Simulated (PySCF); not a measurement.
Molecule: Cyclopropyl Cyanosilane, C₄H₇NSi.

Molfile (atoms numbered from 1):
```
C4H7NSi
     RDKit          3D

 13 13  0  0  0  0  0  0  0  0999 V2000
    2.4909    1.8368   -0.1885 N   0  0  0  0  0  0  0  0  0  0  0  0
    1.9920    0.8049   -0.3667 C   0  0  0  0  0  0  0  0  0  0  0  0
    1.1381   -0.8352   -0.6190 Si  0  0  0  0  0  4  0  0  0  0  0  0
   -0.5657   -0.6727    0.0981 C   0  0  0  0  0  0  0  0  0  0  0  0
   -1.3508    0.6112   -0.0391 C   0  0  0  0  0  0  0  0  0  0  0  0
   -0.8319    0.2061    1.2985 C   0  0  0  0  0  0  0  0  0  0  0  0
    1.1400   -1.0938   -2.0867 H   0  0  0  0  0  0  0  0  0  0  0  0
    1.9735   -1.8602    0.0683 H   0  0  0  0  0  0  0  0  0  0  0  0
   -1.1566   -1.5951    0.0486 H   0  0  0  0  0  0  0  0  0  0  0  0
   -0.8751    1.4631   -0.5348 H   0  0  0  0  0  0  0  0  0  0  0  0
   -2.4228    0.5229   -0.2333 H   0  0  0  0  0  0  0  0  0  0  0  0
   -0.0004    0.7800    1.7189 H   0  0  0  0  0  0  0  0  0  0  0  0
   -1.5399   -0.1669    2.0429 H   0  0  0  0  0  0  0  0  0  0  0  0
  1  2  3  0
  2  3  1  0
  3  4  1  0
  4  5  1  0
  5  6  1  0
  6  4  1  0
  3  7  1  0
  3  8  1  0
  4  9  1  0
  5 10  1  0
  5 11  1  0
  6 12  1  0
  6 13  1  0
M  END
```

Spin–spin couplings on one PBE0-D3(BJ)/def2-SVP geometry, PySCF, gas phase, non-relativistic, equivalent pairs averaged (spin–dipole term only in couplings to heteroatoms); isotopes ²⁹Si, ¹H, ¹³C; functional B3LYP.

Q: How do the couplings (Hz) change with the basis set? Times are CPU seconds on shared hosts with different chips, so compare them loosely. Far from the basis limit: 6-31G*, pcJ-0, def2-TZVP, cc-pVTZ.

A: 
```tsv
basis set	functions	¹J(Si3,H7)	¹J(C5,H10)	¹J(C5,H11)	¹J(C4,H9)	¹J(Si3,C4)	¹J(C2,Si3)	¹J(C5,C6)	core-s
6-31G*	102	-194.9	175.4	174.1	162.3	-83.2	-65.1	25.7	11
pcJ-0	103	-234.6	149.0	148.2	138.1	-62.8	-55.8	9.3	11
def2-TZVP	234	-186.2	164.4	164.3	151.8	-71.4	-53.1	15.4	38
pcJ-1	236	-236.0	172.3	171.9	159.7	-80.2	-66.9	17.9	44
cc-pVTZ	282	-171.7	153.5	154.4	143.2	-68.3	-57.3	13.8	49
```

The Fermi-contact term samples the wavefunction at the nucleus, which is why sets with added tight s functions (names with J) are made for couplings.
